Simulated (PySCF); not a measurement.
Identify the unknown among the candidates.

All candidates are C5H5FOSSi.

* Dipole: 4.60 D [PBE0/pcSseg-1]
* 1H NMR: chemical shifts (computed TMS as zero) by class: 8.08 (1 H), 7.53 (1 H), 4.68 (3 H) ppm [GIAO PBE0/pcSseg-1]
* 13C NMR: chemical shifts (computed TMS as zero) by class: 159.7 (1 C), 155.2 (1 C), 144.1 (1 C), 144.0 (1 C), 142.1 (1 C) ppm [GIAO PBE0/pcSseg-1]
* Rotational structure: rotational constants A, B, C: 3.461, 0.631, 0.537 GHz [GFN2-xTB]
* NMR, other nuclei: isotropic shieldings of nuclei other than C and H, by class: -91 (1 O), 145 (1 F), 428 (1 Si), 202 (1 S) ppm [GIAO PBE0/pcSseg-1]

Electronic properties: PySCF, gas phase, density fitting. Levels stand in brackets. One conformer (not necessarily the lowest) at the GFN2-xTB geometry, without solvent, vibrations or thermal averaging. GFN2-xTB frequencies show an imaginary mode (24i cm⁻¹), so this geometry is no minimum at that level. Each NMR value is the plain mean over a class of atoms that symmetry, rotation or inversion makes alike.

Problem. Which candidate is it?
A. `O=C(F)c1cc([SiH3])cs1`
B. `O=C(F)c1sccc1[SiH3]`
C. `O=C(F)c1ccc([SiH3])s1`

Solution. C. It is `O=C(F)c1ccc([SiH3])s1`. Numbering: `[O:1]=[C:2]([F:3])[c:4]1[cH:5][cH:6][c:7]([SiH3:8])[s:9]1`. Its formula, C5H5FOSSi, gives 4 degrees of unsaturation: 1 ring and 3 π bonds in the structure found (Kekulé form). 5 carbons fall into 5 classes; from least to most shielded: acyl halide carbon [C2] (159.7 ppm), substituted aromatic carbon [C7] (155.2 ppm), substituted aromatic carbon [C4] (144.1 ppm), aromatic CH carbon [C5] (144.0 ppm), aromatic CH carbon [C6] (142.1 ppm). Hydrogen classes from least to most shielded: 1 H on an aromatic CH carbon, C5 (8.08 ppm), 1 H on an aromatic CH carbon, C6 (7.53 ppm), 3 H on an SiH3 silicon, Si8 (4.68 ppm). The other shieldings belong to: -91 ppm, carbonyl oxygen [O1]; 145 ppm, acyl fluorine [F3]; 428 ppm, SiH3 silicon [Si8]; 202 ppm, thiophene-type sulfur [S9]. By its constants the optimised geometry is an asymmetric top.

The others, at the same levels:
- `O=C(F)c1cc([SiH3])cs1` fails: its computed 13C shifts are 159.9 (1 C), 155.6 (1 C), 149.9 (1 C), 138.9 (1 C), 135.2 (1 C) ppm and rotational constant A is 2.336 GHz (against 3.461 GHz).
- `O=C(F)c1sccc1[SiH3]` fails: its computed 13C shifts are 164.4 (1 C), 160.8 (1 C), 146.8 (1 C), 140.6 (1 C), 140.2 (1 C) ppm, rotational constant A is 1.459 GHz (against 3.461 GHz) and smallest rotational constant is 0.684 GHz (against 0.537 GHz).

Each candidate is one conformer, not necessarily the lowest. The conformers computed, where there is a choice (atom-mapped SMILES and torsion angles):
- `[O:1]=[C:2]([F:3])[c:4]1[cH:5][cH:6][c:7]([SiH3:8])[s:9]1`: O1–C2–C4–C5 180°
- `[O:1]=[C:2]([F:3])[c:4]1[cH:5][c:6]([SiH3:7])[cH:8][s:9]1`: O1–C2–C4–C5 180°
- `[O:1]=[C:2]([F:3])[c:4]1[s:5][cH:6][cH:7][c:8]1[SiH3:9]`: O1–C2–C4–S5 180°

Run times: 5 timed runs behind this (inputs of 14 atoms) took 21 s to 2 min of wall time each (median 53 s), on one thread of Intel Xeon 6975P-C (where recorded). Some hosts were shared with other jobs, which can slow a run.
